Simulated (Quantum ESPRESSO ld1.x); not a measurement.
ld1.x (Quantum ESPRESSO 7.5) input

```
 &input
    atom='Cf',
    iswitch=1,
    rel=1,
    dft='REVPBE',
    config='[Kr] 4d10 4f14 5s2 5p2',
    verbosity='high',
    prefix='ld1',
    max_out_wfc=37,
    file_charge='ld1.rho',
 /
```

Command: `OMP_NUM_THREADS=1 ld1.x < ld1.in > ld1.out`

Output:

```
     Program LD1 v.7.5 starts

     --------------------------- All-electron run ----------------------------

     scalar relativistic calculation

     atomic number is 98.00
     dft =REVPBE   lsd =0 sic =0 latt =0  beta=0.20 tr2=1.0E-14
     Exchange-correlation= REVPBE
                           (   1   4   4   4   0   0   0)
     mesh =2149 r(mesh) =  99.38811 a.u. xmin = -8.00 dx = 0.00800
     1 Ry =  13.60569312 eV, c = 137.03599908

     n l     nl                  e(Ry)          e(Ha)          e(eV)
     1 0     1S 1( 2.00)  -10063.708271326   -5031.854135663-136923.7264190
     2 0     2S 1( 2.00)   -1992.257829174    -996.128914587 -27106.0486456
     2 1     2P 1( 6.00)   -1627.284278218    -813.642139109 -22140.3305133
     3 0     3S 1( 2.00)    -569.779689905    -284.889844952  -7752.2476086
     3 1     3P 1( 6.00)    -469.950141094    -234.975070547  -6393.9974028
     4 0     4S 1( 2.00)    -204.506435871    -102.253217936  -2782.4518081
     4 1     4P 1( 6.00)    -171.640591280     -85.820295640  -2335.2892124
     3 2     3D 1(10.00)    -392.722903923    -196.361451962  -5343.2673132
     4 2     4D 1(10.00)    -141.961443179     -70.980721590  -1931.4838312
     4 3     4F 1(14.00)    -111.882608350     -55.941304175  -1522.2404350
     5 0     5S 1( 2.00)     -97.793676726     -48.896838363  -1330.5507549
     5 1     5P 1( 2.00)     -85.626849015     -42.813424507  -1165.0126308

     final scf error:  3.7E-15 reached in  27 iterations

     Etot =  -64815.797335 Ry,  -32407.898668 Ha, -881863.848064 eV

     Ekin =   78950.107897 Ry,   39475.053948 Ha, 1074170.940072 eV
     Encl = -161350.727441 Ry,  -80675.363720 Ha,-2195288.482731 eV
     Eh   =   18561.115117 Ry,    9280.557558 Ha,  252536.836296 eV
     Exc  =    -976.292908 Ry,    -488.146454 Ha,  -13283.141701 eV

     normalization and overlap integrals

     s(1S/1S) =  1.000000  <r> =   0.0124  <r2> =    0.0002  r(max) =   0.0072
     s(1S/2S) = -0.063844
     s(1S/3S) = -0.027776
     s(1S/4S) = -0.014340
     s(1S/5S) = -0.008088
     s(2S/2S) =  1.000000  <r> =   0.0519  <r2> =    0.0032  r(max) =   0.0438
     s(2S/3S) = -0.018554
     s(2S/4S) = -0.009094
     s(2S/5S) = -0.005061
     s(2P/2P) =  1.000000  <r> =   0.0493  <r2> =    0.0030  r(max) =   0.0382
     s(2P/3P) = -0.013654
     s(2P/4P) = -0.006425
     s(2P/5P) = -0.003588
     s(3S/3S) =  1.000000  <r> =   0.1339  <r2> =    0.0206  r(max) =   0.1238
     s(3S/4S) = -0.006817
     s(3S/5S) = -0.003627
     s(3P/3P) =  1.000000  <r> =   0.1398  <r2> =    0.0227  r(max) =   0.1289
     s(3P/4P) = -0.005529
     s(3P/5P) = -0.002948
     s(4S/4S) =  1.000000  <r> =   0.2862  <r2> =    0.0924  r(max) =   0.2734
     s(4S/5S) = -0.002711
     s(4P/4P) =  1.000000  <r> =   0.3101  <r2> =    0.1090  r(max) =   0.2961
     s(4P/5P) = -0.002269
     s(3D/3D) =  1.000000  <r> =   0.1275  <r2> =    0.0190  r(max) =   0.1055
     s(3D/4D) = -0.004083
     s(4D/4D) =  1.000000  <r> =   0.3183  <r2> =    0.1162  r(max) =   0.2961
     s(4F/4F) =  1.000000  <r> =   0.3048  <r2> =    0.1070  r(max) =   0.2523
     s(5S/5S) =  1.000000  <r> =   0.5459  <r2> =    0.3319  r(max) =   0.5396
     s(5P/5P) =  1.000000  <r> =   0.5947  <r2> =    0.3950  r(max) =   0.5892

     ------------------------ End of All-electron run ------------------------
```

Run on one thread of a shared host, so times are rough (Intel(R) Xeon(R) Processor @ 2.60GHz): 0.67 s of CPU time, 0.71 s wall, 27 iterations on 2149 mesh points.
